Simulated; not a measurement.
A geometry optimisation was started from the structure below. C2H8F2Si2 (intended: SMILES C[Si](C)(F)[SiH2]F), positions of Si2 and C3 exchanged.

```xyz
14

C     -1.1291     1.4531     0.0379
Si    -0.8873    -1.5784    -0.1787
C     -0.0475     0.0478    -0.5440
F      0.2136     0.1873    -2.2038
Si     1.9089     0.1273     0.5277
F      2.8853    -1.1445     0.0063
H     -0.6278     2.4189    -0.1779
H     -2.1024     1.4144    -0.4927
H     -1.2992     1.3605     1.1303
H     -0.2425    -2.4127    -0.5234
H     -1.0572    -1.6692     0.9138
H     -1.8606    -1.6190    -0.7094
H      2.5712     1.4080     0.2398
H      1.6745     0.0066     1.9741
```
Charge 0, spin multiplicity 1.

### Question
Describe the outcome of relaxing it with PBE0/def2-TZVP, restricted.

### Answer
After 13 energy evaluations the energy has fallen by 224.9 kcal/mol and it rearranges, SMILES C[C@](F)([SiH3])[SiH2]F. Against the start: Newly counted as bonds: C1–C3 (1.87 → 1.52 Å), C3–F4 (1.69 → 1.42 Å). The end point (C1): minimum.

Final geometry:
```xyz
14

C     -0.8828     1.2935     0.0269
Si    -0.8649    -1.5417    -0.2118
C      0.0036     0.1421    -0.4186
F      0.2506     0.2935    -1.8090
Si     1.6793     0.2487     0.4458
F      2.5651    -1.0383     0.1037
H     -0.3914     2.2596    -0.1263
H     -1.8183     1.3002    -0.5385
H     -1.1299     1.2008     1.0880
H     -0.0517    -2.6197    -0.8226
H     -1.0419    -1.8056     1.2418
H     -2.1972    -1.4669    -0.8664
H      2.4045     1.4511    -0.0285
H      1.4749     0.2829     1.9155
```

Another start of this set ends 68.5 kcal/mol lower at this level (the intended structure, SMILES C[Si](C)(F)[SiH2]F; C1). Bonds are judged by distance (1.2 times the sum of covalent radii, 1.32 for bridging hydrogen, 1.5 where pieces are held stiffly; atoms across a flat four-ring of two O, N, S or halogen bridges, and doubly bridged s-block atoms, are not joined).
